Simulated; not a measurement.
Results of a calculation; reference values are marked as such.
In+, configuration [Kr] 4d10 5s2.

Level of theory: Dirac Kohn-Sham, PBEsol, spin-unpolarised, spherical densities, finite nucleus; Fermi nuclear charge, rms radius 4.6156 fm (a radial shooting solver on a logarithmic mesh with Libxc functionals).

Energy parts (eV):
total: -160008.304
kinetic: 168110.592
electron-nucleus: -388018.137
Hartree: 64172.269
exchange-correlation: -4273.028

Orbitals (lengths in bohr, moments of r in powers of bohr; <r^-3> diverges for s and p1/2):
orbital  occ.  eigenvalue (eV)  <r^-3>
1s1/2       2        -27727.82       -
2s1/2       2        -4157.163       -
2p1/2       2        -3878.007       -
2p3/2       4        -3667.306    4017
3s1/2       2        -794.7176       -
3p1/2       2        -682.0238       -
3p3/2       4        -643.9666   738.9
3d3/2       4        -444.4198   115.3
3d5/2       6        -436.6193   107.9
4s1/2       2        -126.9138       -
4p1/2       2         -90.0886       -
4p3/2       4         -83.4148   129.4
4d3/2       4         -26.5871   13.14
4d5/2       6         -25.7231   12.13
5s1/2       2         -14.9821       -
5p1/2       0          -8.7221       -
5p3/2       0          -8.2825   8.497

The highest occupied level is 5s1/2 at -14.982 eV. For comparison, the ionisation energy in NIST's Atomic Spectra Database is 18.870 eV (measured). In exact Kohn-Sham theory the highest level is minus the ionisation energy, but local and semilocal functionals leave it too shallow, through self-interaction and a potential that decays too fast; potentials with the right tail come closer. Summed over all electrons, <r^2> = 40.53 bohr^2, which gives a Langevin (diamagnetic) susceptibility term of -32.1 x 10^-6 cm^3/mol. The electron density at the nucleus is 1.745e+05 e/bohr^3.

Run on one thread of a shared host, so times are rough (Arm Neoverse N1): 0.17 s of CPU time, 0.17 s wall, 14 iterations on 2360 mesh points.
